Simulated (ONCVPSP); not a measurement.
## LDA (Perdew-Wang 92) ONCV dataset for Si, scalar-relativistic all-electron reference.

Input for ONCVPSP 4.0.1:

```
# ATOM AND REFERENCE CONFIGURATION
# atsym  z   nc   nv     iexc    psfile
  Si 14.00    3    2  -001012      upf
#
#   n    l    f
    1    0    2.00
    2    0    2.00
    2    1    6.00
    3    0    2.00
    3    1    2.00
#
# PSEUDOPOTENTIAL AND OPTIMIZATION
# lmax
    2
#
#   l,   rc,      ep,       ncon, nbas, qcut
    0    1.75    0.00    4    7    4.60
    1    1.75    0.00    4    8    4.00
    2    1.40    0.38    3    6    7.60
#
# LOCAL POTENTIAL
# lloc, lpopt,  rc(5),   dvloc0
    4    5    0.90    4.00
#
# VANDERBILT-KLEINMAN-BYLANDER PROJECTORs
# l, nproj, debl
    0    1    2.90
    1    2    2.90
    2    2    0.80
#
# MODEL CORE CHARGE
# icmod, fcfact, rcfact
    3    5.00    1.20
#
# LOG DERIVATIVE ANALYSIS
# epsh1, epsh2, depsh
   -2.00    5.00    0.02
#
# OUTPUT GRID
# rlmax, drl
    6.00    0.01
#
# TEST CONFIGURATIONS
# ncnf
    4
# nvcnf
#   n    l    f
    2
    3    0    2.00
    3    1    1.00
#
    2
    3    0    2.00
    3    1    0.00
#
    2
    3    0    1.00
    3    1    0.00
#
    2
    3    0    2.00
    3    1    1.50
#
```

Command:

```bash
oncvpsp.x < Si.dat > Si.out
```

Output (shortened: citation, most of the input echo, consistency checks and plot data are left out):

```
ONCVPSP  (Optimized Norm-Conservinng Vanderbilt PSeudopotential)
scalar-relativistic version 4.0.1

#   n    l    f        energy (Ha)
    1    0    2.00    -6.5357271E+01
    2    0    2.00    -5.0987344E+00
    2    1    6.00    -3.5135690E+00
    3    0    2.00    -3.9979966E-01
    3    1    2.00    -1.5298098E-01

Reference configufation results
  iterations    24
  all-electron total energy (Ha)   -2.88821565D+02

Begin loop to  construct optimized pseudo wave functions
and semi-local pseudopoentials for all angular momenta

Calculating optimized projector #   1

 for l=   0

    Fraction of norm inside rc  0.350993
    Optimizing pswf for qcut=   4.60 a_B^-1,  ecut=  10.58 Ha
    Residual kinetic energy error=  1.00D-04 Ha

    Energy error per electron        Cutoff
         Ha          eV             Ha
         0.01000     0.27211        5.50
         0.00100     0.02721        8.27
         0.00010     0.00272       10.98
         0.00001     0.00027       29.11

   Wellstate for l =  1  n =  5
     eigenvalue =   2.7470
     asymptotic potential =   3.2470
     half-point radius =  3.4595

Calculating optimized projector #   1

 for l=   1

    Fraction of norm inside rc  0.192911
    Optimizing pswf for qcut=   4.01 a_B^-1,  ecut=   8.02 Ha
    Residual kinetic energy error=  7.54D-05 Ha

    Energy error per electron        Cutoff
         Ha          eV             Ha
         0.01000     0.27211        2.11
         0.00100     0.02721        3.29
         0.00010     0.00272        7.42
         0.00001     0.00027       17.80

Calculating optimized projector #   2

 for l=   1

    Fraction of norm inside rc  0.128574
    Optimizing pswf for qcut=   4.01 a_B^-1,  ecut=   8.02 Ha
    Residual kinetic energy error=  4.67D-03 Ha

    Energy error per electron        Cutoff
         Ha          eV             Ha
         0.01000     0.27211        5.83
         0.00100     0.02721       17.84
         0.00010     0.00272       81.24
         0.00001     0.00027       94.86

   Wellstate for l =  2  n =  3
     eigenvalue =   0.3800
     asymptotic potential =   0.8800
     half-point radius =  3.5345

   Wellstate for l =  2  n =  4
     eigenvalue =   1.1800
     asymptotic potential =   1.6800
     half-point radius =  3.9495

Calculating optimized projector #   1

 for l=   2

    Fraction of norm inside rc  0.115385
    Optimizing pswf for qcut=   7.61 a_B^-1,  ecut=  28.99 Ha
    Residual kinetic energy error=  2.18D-05 Ha

    Energy error per electron        Cutoff
         Ha          eV             Ha
         0.01000     0.27211       11.69
         0.00100     0.02721       19.33
         0.00010     0.00272       25.30
         0.00001     0.00027       40.71

Calculating optimized projector #   2

 for l=   2

    Fraction of norm inside rc  0.156504
    Optimizing pswf for qcut=   7.61 a_B^-1,  ecut=  28.99 Ha
    Residual kinetic energy error=  7.27D-05 Ha

    Energy error per electron        Cutoff
         Ha          eV             Ha
         0.01000     0.27211       15.29
         0.00100     0.02721       22.48
         0.00010     0.00272       28.34
         0.00001     0.00027       45.27

Construct Vanderbilt / Kleinmman-Bylander projectors

B matrix Hermiticity error, ll=   1
   1   2   -1.0133E-04

  Orthonormal projector coefficients  3.4932E+00  5.8467E-01

B matrix Hermiticity error, ll=   2
   1   2    1.6164E-05

  Orthonormal projector coefficients -3.1455E+00 -7.9826E-01

Model core correction analysis
  based on d2Exc/dn_idn_j

d2excae - all-electron derivatives

   -3.435630D-02   -2.709418D-02
   -2.709553D-02   -2.627966D-02

d2excps - pseudofunction derivatives with no core correction

   -3.983899D-02   -3.006858D-02
   -3.007177D-02   -2.786982D-02

rms 2nd derivative error    3.545903E-03

rmatch, rhocmatch    1.1982    0.6823

Teter function model core charge with specified parameters

d2excps - pseudofunction derivatives with core correction

   -3.664635D-02   -2.838639D-02
   -2.838818D-02   -2.697937D-02

rms 2nd derivative error    1.506213E-03

Pseudoatom total energy   -3.776884

Diagnostic tests using Vanderbilt-Kleinman-Bylander pseudopotentials
  1 or more projectors used as specified by nproj input data

   l    rcore       rmatch      e in        delta e   norm test  slope test

   0   1.7570946   1.8104438  -0.3997997  -0.0000019   1.0000000   1.0000702

   1   1.7570946   1.8104438  -0.1529810   0.0000010   1.0000169   1.0000102
   1   1.7570946   1.8104438   2.7470190   0.0000047   1.0001819   1.0001819

   2   1.4082179   1.4509745   0.3800000  -0.0000638   1.0000528   1.0000528
   2   1.4082179   1.4509745   1.1800000  -0.0000450   1.0000790   1.0000790

 Testing for bound ghosts
   n   l    E NL Schr. Eq   E Basis Diag.   E Cutoff

   1   0       -0.399802       -0.393451     40.45

   2   1       -0.152980       -0.126229     97.28

 Testing for highly-localized positive-energy ghosts
       l    <radius>/rc     E Basis Diag.   E Cutoff

       0        0.966135        1.157290     40.45  WARNING - GHOST(+)

Test configuration 0

   n   l     f        eae           eps        diff
   1   0  2.0000  -65.35727083
   2   0  2.0000   -5.09873440
   2   1  6.0000   -3.51356899
   3   0  2.0000   -0.39979966   -0.39980156   -1.91D-06
   3   1  2.0000   -0.15298098   -0.15298000    9.88D-07

    Total energies and differences
      AE_ref= -2.88821565D+02  AE_tst= -2.88821565D+02  dif=  0.00D+00
      PS_ref= -3.77688417D+00  PS_tst= -3.77688417D+00  dif= -8.88D-16
      PSP excitation error=  8.88D-16

Test configuration 1

   n   l     f        eae           eps        diff
   1   0  2.0000  -65.71359614
   2   0  2.0000   -5.44802722
   2   1  6.0000   -3.86347150
   3   0  2.0000   -0.70200597   -0.70147422    5.32D-04
   3   1  1.0000   -0.43168027   -0.43129051    3.90D-04

    Total energies and differences
      AE_ref= -2.88821565D+02  AE_tst= -2.88534085D+02  dif=  2.87D-01
      PS_ref= -3.77688417D+00  PS_tst= -3.48952366D+00  dif=  2.87D-01
      PSP excitation error=  1.19D-04

Test configuration 2

   n   l     f        eae           eps        diff
   1   0  2.0000  -66.16404174
   2   0  2.0000   -5.88265798
   2   1  6.0000   -4.29934030
   3   0  2.0000   -1.05319112   -1.05080679    2.38D-03

    Total energies and differences
      AE_ref= -2.88821565D+02  AE_tst= -2.87942142D+02  dif=  8.79D-01
      PS_ref= -3.77688417D+00  PS_tst= -2.89863083D+00  dif=  8.78D-01
      PSP excitation error=  1.17D-03

Test configuration 3

   n   l     f        eae           eps        diff
   1   0  2.0000  -66.74319790
   2   0  2.0000   -6.43666669
   2   1  6.0000   -4.85429247
   3   0  1.0000   -1.45855800   -1.45242614    6.13D-03

    Total energies and differences
      AE_ref= -2.88821565D+02  AE_tst= -2.86687571D+02  dif=  2.13D+00
      PS_ref= -3.77688417D+00  PS_tst= -1.64814675D+00  dif=  2.13D+00
      PSP excitation error=  5.26D-03

Test configuration 4

   n   l     f        eae           eps        diff
   1   0  2.0000  -65.52264547
   2   0  2.0000   -5.26156034
   2   1  6.0000   -3.67662857
   3   0  2.0000   -0.54350180   -0.54334021    1.62D-04
   3   1  1.5000   -0.28508832   -0.28498511    1.03D-04

    Total energies and differences
      AE_ref= -2.88821565D+02  AE_tst= -2.88712723D+02  dif=  1.09D-01
      PS_ref= -3.77688417D+00  PS_tst= -3.66805723D+00  dif=  1.09D-01
      PSP excitation error=  1.50D-05
```

The run took about 2.5 s on one core of a shared server CPU.
